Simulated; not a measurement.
Consider the formal exchange of groups at a B–F bond: `FBS` + `CCBr` → `CC(Br)BS` + H–F.

Gas-phase electronic energies from the program, PBE0-D4/def2-TZVP geometries. CBS: MP2 limit from def2 TZ/QZ plus the TZ coupled-cluster correction, frozen cores. This one scheme is used for every species. Functionals use def2-TZVPP. B3LYP here is the variant with VWN-RPA as its local correlation; programs differ in this. For Br outer-core shells are correlated without core-valence functions, which leaves a few kJ/mol of doubt a bond. Scalar relativity is left out up to krypton. One conformer a species, not always the lowest.

Q: Is it downhill or uphill in electronic energy at CCSD(T)/CBS, and by how much? (Best estimate.)

A: the program gave: Uphill: ΔE = +1.20 eV.

Q: What do these levels give: PBE0-D4, B2PLYP, r2SCAN, PBE0, B3LYP, MP2/def2-TZVPP, SCS-MP2/def2-TZVPP, CCSD/def2-TZVPP, CCSD(T)/def2-TZVPP, MP2/def2-QZVPP, MP2/CBS(def2), CCSD/CBS(def2)? (An estimate is asked.)

A: The calculation gave: PBE0-D4 1.23, B2PLYP 1.39, r2SCAN 1.35, PBE0 1.32, B3LYP 1.49, MP2/def2-TZVPP 1.18, SCS-MP2/def2-TZVPP 1.28, CCSD/def2-TZVPP 1.30, CCSD(T)/def2-TZVPP 1.24, MP2/def2-QZVPP 1.16, MP2/CBS(def2) 1.14, CCSD/CBS(def2) 1.26 eV.

Largest T1 diagnostic among the species: 0.014.

In def2-TZVPP, CCSD(T) changes the Hartree–Fock value by −0.41 eV (the triples alone add −0.06 eV) and MP2 changes it by −0.47 eV. The D4 term adds −0.17 eV with B3LYP and −0.09 eV with PBE0; it sums over pairs of atoms, weighted by their polarisabilities, and B3LYP, whose exchange is more repulsive, gets the larger term.

Wall times of runs on species here (2 to 11 atoms): PBE0-D4/def2-TZVPP single point (4 runs), 0.15 to 3.2 s each on 2 to 4 threads; PBE0-D4/def2-TZVP vibrational analysis (3 runs), 1.2 to 60 s each on 2 threads; CCSD(T)/def2-TZVPP single point (4 runs), 0.25 to 74 s each on 2 to 4 threads; CCSD(T)/def2-QZVPP single point (2 runs), 0.75 s to 3.1 min each on 2 threads. The processor was Intel Xeon 6975P-C (where recorded). Some hosts were shared with other jobs. The program was a development build.
